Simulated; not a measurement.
Ni(bpy)Br2 (C₁₀H₈Br₂N₂Ni), 23 atoms. Hardware: 8 threads of Intel Xeon 6975P-C on a shared host.

Correlated methods freeze 35 core orbitals; core or outer-core shells of Ni, Br are correlated, in sets that lack core-valence functions. Single mean-field runs in def2-TZVP are fitted with def2-universal-jkfit.

Problem. How many basis functions does each of these runs have, and roughly what does it cost? PBE0-D4/def2-TZVP, charge 0 singlet, energy, from earlier orbitals; PBE-D4/def2-SVP, charge 0 singlet, energy, from earlier orbitals; PBE-D4/def2-TZVP, charge 0 triplet, energy, from earlier orbitals; PBE0-D4/def2-SVP, charge 0 singlet, energy, from earlier orbitals; PBE-D4/def2-TZVP, charge -1 doublet at the geometry of the charge 0 singlet, energy, from earlier orbitals; r2SCAN-D4/def2-TZVP, charge -1 doublet at the geometry of the charge 0 singlet, energy, from earlier orbitals; BHLYP-D4/def2-TZVP, charge 0 singlet, energy and forces, from earlier orbitals; MP2/def2-SVP, charge 0 singlet, energy, from earlier orbitals; r2SCAN-D4/def2-TZVP, charge 0 triplet, energy, from earlier orbitals; r2SCAN-D4/def2-SVP, charge 0 triplet, relaxation, 21 steps; PBE-D4/def2-TZVP, charge 1 doublet at the geometry of the charge 0 singlet, energy, from earlier orbitals; BHLYP-D4/def2-TZVP, charge 0 triplet, energy, from earlier orbitals.

Solution. Other jobs shared the machine, so times can vary by a factor of up to 3. A dash marks memory too small to be measured apart from the calling script's.

```
                                                                                                          run  functions  fitting or Cholesky vectors  wall time  peak host memory (GiB)
                                             PBE-D4/def2-SVP, charge 0 singlet, energy, from earlier orbitals        303                         3470      3.2 s                       –
                                            PBE0-D4/def2-SVP, charge 0 singlet, energy, from earlier orbitals        303                         3096      6.5 s                     1.6
                                            PBE-D4/def2-TZVP, charge 0 triplet, energy, from earlier orbitals        561                         1844       11 s                       3
                                           PBE0-D4/def2-TZVP, charge 0 singlet, energy, from earlier orbitals        561                         1844       20 s                     3.4
                               BHLYP-D4/def2-TZVP, charge 0 singlet, energy and forces, from earlier orbitals        561                         1844       20 s                     3.5
                                         r2SCAN-D4/def2-TZVP, charge 0 triplet, energy, from earlier orbitals        561                         1844       21 s                     3.2
   PBE-D4/def2-TZVP, charge -1 doublet at the geometry of the charge 0 singlet, energy, from earlier orbitals        561                         1844       40 s                     3.2
    PBE-D4/def2-TZVP, charge 1 doublet at the geometry of the charge 0 singlet, energy, from earlier orbitals        561                         1844       42 s                     3.3
                                                MP2/def2-SVP, charge 0 singlet, energy, from earlier orbitals        303                         3096       46 s                     3.7
                                          BHLYP-D4/def2-TZVP, charge 0 triplet, energy, from earlier orbitals        561                         1844       61 s                     4.3
r2SCAN-D4/def2-TZVP, charge -1 doublet at the geometry of the charge 0 singlet, energy, from earlier orbitals        561                         1844    2.5 min                     3.7
                                                   r2SCAN-D4/def2-SVP, charge 0 triplet, relaxation, 21 steps        303                         3470      3 min                     2.1
```
